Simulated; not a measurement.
Input (B3LYP-D3(BJ)/def2-TZVP):

Input:
```yaml
crystal:
  periodic: [false, false, false]
  atoms:
    - {symbol: O, position_ang: [-0.07521364, -0.05299048, -0.00808962]}
    - {symbol: B, position_ang: [-1.19026898, -0.82928451, -0.07769097]}
    - {symbol: H, position_ang: [-1.64039282, -0.92466256, 1.07404885]}
    - {symbol: B, position_ang: [1.02759830, 0.68983513, -0.07425823]}
    - {symbol: H, position_ang: [0.94226991, 1.87802378, -0.28278872]}
    - {symbol: H, position_ang: [2.11318549, 0.16780952, 0.03320287]}
basis:
  gaussian:
    orbitals: def2-TZVP
hamiltonian:
  xc: b3lyp
  dispersion: d3bj
total_charge: -1
phonons: {temperatures: {t_min: 298.15, t_max: 298.15, t_step: 100}}
```

Output:

```
Functional definition: B3LYP
integrals: 0.02 GiB planned
621 factors; their error is unknown
mean field: 0.28 GiB planned
mean field evaluation 1: about -3448.4961 eV, gradient 2.1e1 eV
mean field evaluation 2: about -3445.9711 eV, gradient 3.7e1 eV
mean field evaluation 4: about -3449.8658 eV, gradient 5.5e0 eV
mean field evaluation 8: about -3449.9472 eV, gradient 1.7e-1 eV
mean field evaluation 16: about -3449.9472 eV, gradient 3.4e-5 eV
mean field -3449.94724675 eV, -126.7832228600 hartree, gradient 3.4e-5 eV, S^2 0.000000; 0 other end points of the search recorded, 0 dependent functions left out
the calculation of the forces begins
reference -3449.94748047 eV, -126.7832314488 hartree; 11, 11 occupied and 100, 100 virtual orbitals, 621 factors
these checks for a lower state are left out or cut short: stability, starts, cluster_reference, orbital_swaps, neighbouring_geometries, increment
integrals: 0.02 GiB planned
621 factors; their error is unknown
mean field: 0.28 GiB planned
mean field -3449.94703543 eV, -126.7832150941 hartree, gradient 1.5e-6 eV, S^2 0.000000; 0 other end points of the search recorded, 0 dependent functions left out
the calculation of the forces begins
reference -3449.94726914 eV, -126.7832236828 hartree; 11, 11 occupied and 100, 100 virtual orbitals, 621 factors
these checks for a lower state are left out or cut short: stability, starts, cluster_reference, orbital_swaps, neighbouring_geometries, increment
integrals: 0.02 GiB planned
621 factors; their error is unknown
mean field: 0.28 GiB planned
mean field evaluation 32: about -3449.9470 eV, gradient 1.6e-6 eV
mean field -3449.94704234 eV, -126.7832153477 hartree, gradient 1.6e-6 eV, S^2 0.000000; 0 other end points of the search recorded, 0 dependent functions left out
the calculation of the forces begins
reference -3449.94727606 eV, -126.7832239369 hartree; 11, 11 occupied and 100, 100 virtual orbitals, 621 factors
these checks for a lower state are left out or cut short: stability, starts, cluster_reference, orbital_swaps, neighbouring_geometries, increment
integrals: 0.02 GiB planned
621 factors; their error is unknown
mean field: 0.28 GiB planned
mean field -3449.94722917 eV, -126.7832222136 hartree, gradient 1.6e-6 eV, S^2 0.000000; 0 other end points of the search recorded, 0 dependent functions left out
the calculation of the forces begins
reference -3449.94746284 eV, -126.7832308009 hartree; 11, 11 occupied and 100, 100 virtual orbitals, 621 factors
these checks for a lower state are left out or cut short: stability, starts, cluster_reference, orbital_swaps, neighbouring_geometries, increment
integrals: 0.02 GiB planned
621 factors; their error is unknown
mean field: 0.28 GiB planned
mean field -3449.94722748 eV, -126.7832221519 hartree, gradient 1.5e-6 eV, S^2 0.000000; 0 other end points of the search recorded, 0 dependent functions left out
the calculation of the forces begins
reference -3449.94746124 eV, -126.7832307421 hartree; 11, 11 occupied and 100, 100 virtual orbitals, 621 factors
these checks for a lower state are left out or cut short: stability, starts, cluster_reference, orbital_swaps, neighbouring_geometries, increment
integrals: 0.02 GiB planned
621 factors; their error is unknown
mean field: 0.28 GiB planned
mean field -3449.94710465 eV, -126.7832176379 hartree, gradient 1.6e-6 eV, S^2 0.000000; 0 other end points of the search recorded, 0 dependent functions left out
the calculation of the forces begins
reference -3449.94733842 eV, -126.7832262287 hartree; 11, 11 occupied and 100, 100 virtual orbitals, 621 factors
these checks for a lower state are left out or cut short: stability, starts, cluster_reference, orbital_swaps, neighbouring_geometries, increment
integrals: 0.02 GiB planned
[...]
mean field -3449.94722702 eV, -126.7832221349 hartree, gradient 1.6e-6 eV, S^2 0.000000; 0 other end points of the search recorded, 0 dependent functions left out
the calculation of the forces begins
reference -3449.94746069 eV, -126.7832307218 hartree; 11, 11 occupied and 100, 100 virtual orbitals, 621 factors
these checks for a lower state are left out or cut short: stability, starts, cluster_reference, orbital_swaps, neighbouring_geometries, increment
integrals: 0.02 GiB planned
621 factors; their error is unknown
mean field: 0.28 GiB planned
mean field -3449.94721752 eV, -126.7832217855 hartree, gradient 2.4e-6 eV, S^2 0.000000; 0 other end points of the search recorded, 0 dependent functions left out
the calculation of the forces begins
reference -3449.94745116 eV, -126.7832303717 hartree; 11, 11 occupied and 100, 100 virtual orbitals, 621 factors
these checks for a lower state are left out or cut short: stability, starts, cluster_reference, orbital_swaps, neighbouring_geometries, increment
integrals: 0.02 GiB planned
621 factors; their error is unknown
mean field: 0.28 GiB planned
mean field -3449.94724163 eV, -126.7832226716 hartree, gradient 2.5e-6 eV, S^2 0.000000; 0 other end points of the search recorded, 0 dependent functions left out
the calculation of the forces begins
reference -3449.94747541 eV, -126.7832312631 hartree; 11, 11 occupied and 100, 100 virtual orbitals, 621 factors
these checks for a lower state are left out or cut short: stability, starts, cluster_reference, orbital_swaps, neighbouring_geometries, increment
integrals: 0.02 GiB planned
621 factors; their error is unknown
mean field: 0.28 GiB planned
mean field -3449.94722803 eV, -126.7832221717 hartree, gradient 1.3e-6 eV, S^2 0.000000; 0 other end points of the search recorded, 0 dependent functions left out
the calculation of the forces begins
reference -3449.94746168 eV, -126.7832307585 hartree; 11, 11 occupied and 100, 100 virtual orbitals, 621 factors
these checks for a lower state are left out or cut short: stability, starts, cluster_reference, orbital_swaps, neighbouring_geometries, increment
integrals: 0.02 GiB planned
621 factors; their error is unknown
mean field: 0.28 GiB planned
mean field evaluation 96: about -3449.9467 eV, gradient 1.7e-1 eV
mean field -3449.94721858 eV, -126.7832218245 hartree, gradient 1.2e-6 eV, S^2 0.000000; 0 other end points of the search recorded, 0 dependent functions left out
the calculation of the forces begins
reference -3449.94745235 eV, -126.7832304154 hartree; 11, 11 occupied and 100, 100 virtual orbitals, 621 factors
these checks for a lower state are left out or cut short: stability, starts, cluster_reference, orbital_swaps, neighbouring_geometries, increment
integrals: 0.02 GiB planned
621 factors; their error is unknown
mean field: 0.28 GiB planned
mean field -3449.94711721 eV, -126.7832180992 hartree, gradient 1.6e-6 eV, S^2 0.000000; 0 other end points of the search recorded, 0 dependent functions left out
the calculation of the forces begins
reference -3449.94735091 eV, -126.7832266878 hartree; 11, 11 occupied and 100, 100 virtual orbitals, 621 factors
these checks for a lower state are left out or cut short: stability, starts, cluster_reference, orbital_swaps, neighbouring_geometries, increment
integrals: 0.02 GiB planned
621 factors; their error is unknown
mean field: 0.28 GiB planned
mean field -3449.94705569 eV, -126.7832158386 hartree, gradient 1.5e-6 eV, S^2 0.000000; 0 other end points of the search recorded, 0 dependent functions left out
the calculation of the forces begins
reference -3449.94728942 eV, -126.7832244279 hartree; 11, 11 occupied and 100, 100 virtual orbitals, 621 factors
these checks for a lower state are left out or cut short: stability, starts, cluster_reference, orbital_swaps, neighbouring_geometries, increment
integrals: 0.02 GiB planned
621 factors; their error is unknown
mean field: 0.28 GiB planned
mean field -3449.94717781 eV, -126.7832203263 hartree, gradient 1.5e-6 eV, S^2 0.000000; 0 other end points of the search recorded, 0 dependent functions left out
the calculation of the forces begins
reference -3449.94741160 eV, -126.7832289181 hartree; 11, 11 occupied and 100, 100 virtual orbitals, 621 factors
these checks for a lower state are left out or cut short: stability, starts, cluster_reference, orbital_swaps, neighbouring_geometries, increment
integrals: 0.02 GiB planned
621 factors; their error is unknown
mean field: 0.28 GiB planned
mean field evaluation 128: about -3449.9472 eV, gradient 4.4e-5 eV
mean field -3449.94717132 eV, -126.7832200877 hartree, gradient 1.5e-6 eV, S^2 0.000000; 0 other end points of the search recorded, 0 dependent functions left out
the calculation of the forces begins
reference -3449.94740495 eV, -126.7832286735 hartree; 11, 11 occupied and 100, 100 virtual orbitals, 621 factors
these checks for a lower state are left out or cut short: stability, starts, cluster_reference, orbital_swaps, neighbouring_geometries, increment
integrals: 0.02 GiB planned
621 factors; their error is unknown
mean field: 0.28 GiB planned
mean field -3449.94724574 eV, -126.7832228226 hartree, gradient 1.9e-6 eV, S^2 0.000000; 0 other end points of the search recorded, 0 dependent functions left out
the calculation of the forces begins
reference -3449.94747946 eV, -126.7832314117 hartree; 11, 11 occupied and 100, 100 virtual orbitals, 621 factors
these checks for a lower state are left out or cut short: stability, starts, cluster_reference, orbital_swaps, neighbouring_geometries, increment
integrals: 0.02 GiB planned
621 factors; their error is unknown
mean field: 0.28 GiB planned
mean field -3449.94722300 eV, -126.7832219869 hartree, gradient 1.8e-6 eV, S^2 0.000000; 0 other end points of the search recorded, 0 dependent functions left out
the calculation of the forces begins
reference -3449.94745670 eV, -126.7832305754 hartree; 11, 11 occupied and 100, 100 virtual orbitals, 621 factors
these checks for a lower state are left out or cut short: stability, starts, cluster_reference, orbital_swaps, neighbouring_geometries, increment
integrals: 0.02 GiB planned
621 factors; their error is unknown
mean field: 0.28 GiB planned
mean field -3449.94719425 eV, -126.7832209304 hartree, gradient 1.9e-6 eV, S^2 0.000000; 0 other end points of the search recorded, 0 dependent functions left out
the calculation of the forces begins
reference -3449.94742798 eV, -126.7832295200 hartree; 11, 11 occupied and 100, 100 virtual orbitals, 621 factors
these checks for a lower state are left out or cut short: stability, starts, cluster_reference, orbital_swaps, neighbouring_geometries, increment
integrals: 0.02 GiB planned
621 factors; their error is unknown
mean field: 0.28 GiB planned
mean field -3449.94717234 eV, -126.7832201254 hartree, gradient 1.4e-6 eV, S^2 0.000000; 0 other end points of the search recorded, 0 dependent functions left out
the calculation of the forces begins
reference -3449.94740604 eV, -126.7832287135 hartree; 11, 11 occupied and 100, 100 virtual orbitals, 621 factors
these checks for a lower state are left out or cut short: stability, starts, cluster_reference, orbital_swaps, neighbouring_geometries, increment
integrals: 0.02 GiB planned
621 factors; their error is unknown
mean field: 0.28 GiB planned
mean field evaluation 160: about -3449.9472 eV, gradient 2.9e-6 eV
mean field -3449.94724015 eV, -126.7832226175 hartree, gradient 2.9e-6 eV, S^2 0.000000; 0 other end points of the search recorded, 0 dependent functions left out
the calculation of the forces begins
reference -3449.94747389 eV, -126.7832312073 hartree; 11, 11 occupied and 100, 100 virtual orbitals, 621 factors
these checks for a lower state are left out or cut short: stability, starts, cluster_reference, orbital_swaps, neighbouring_geometries, increment
integrals: 0.02 GiB planned
621 factors; their error is unknown
mean field: 0.28 GiB planned
mean field -3449.94724221 eV, -126.7832226931 hartree, gradient 1.1e-6 eV, S^2 0.000000; 0 other end points of the search recorded, 0 dependent functions left out
the calculation of the forces begins
reference -3449.94747590 eV, -126.7832312809 hartree; 11, 11 occupied and 100, 100 virtual orbitals, 621 factors
Total energy: -3450.06849087 eV, -126.7876784990 hartree
Atom 0 at    -0.075214    -0.052990    -0.008090 Å, force     0.000125     0.000067    -0.000099 eV/Å
Atom 1 at    -1.190269    -0.829285    -0.077691 Å, force     0.000253     0.000166    -0.000041 eV/Å
Atom 2 at    -1.640393    -0.924663     1.074049 Å, force    -0.000061    -0.000024     0.000096 eV/Å
Atom 3 at     1.027598     0.689835    -0.074258 Å, force    -0.000489    -0.000321     0.000074 eV/Å
Atom 4 at     0.942270     1.878024    -0.282789 Å, force     0.000116     0.000012    -0.000007 eV/Å
Atom 5 at     2.113185     0.167810     0.033203 Å, force     0.000056     0.000100    -0.000024 eV/Å
Dipole moment:     0.618544     0.492774     0.374964 e Å
Vibrations: 158.60 315.93 600.35 846.58 928.72 985.81 991.78 1257.29 1405.31 2191.98 2454.29 2494.03 cm⁻¹, zero-point energy 0.906986 eV
```
